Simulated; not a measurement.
Input file:

```yaml
crystal:
  periodic: [false, false, false]
  atoms:
    - { symbol: Ga, position_ang: [0.015356, -0.256205, -0.074604] }
    - { symbol: H, position_ang: [0.023286, 0.016417, 1.677013] }
    - { symbol: Cl, position_ang: [1.889529, 0.195922, -1.006672] }
    - { symbol: Cl, position_ang: [-1.884069, 0.135627, -0.982604] }
    - { symbol: F, position_ang: [0.045808, -1.987916, 0.863053] }
    - { symbol: H, position_ang: [0.038489, -1.015746, 1.606114] }
basis:
  gaussian: { orbitals: def2-SVP }
hamiltonian:
  xc: pbe
phonons: {}
```

Command:

```bash
$ dft run input.yaml --threads 2 --pin off --max-ram 3072MiB --backend cpu --events-out ev --progress --plain --runs-dir out
```

Hardware: 2 threads of Arm Neoverse V1, on a shared host.

Problem. Roughly how long does this run take, and how much memory?

Solution. 32 s, with a peak of 0.13 GiB, for 0 ionic steps.
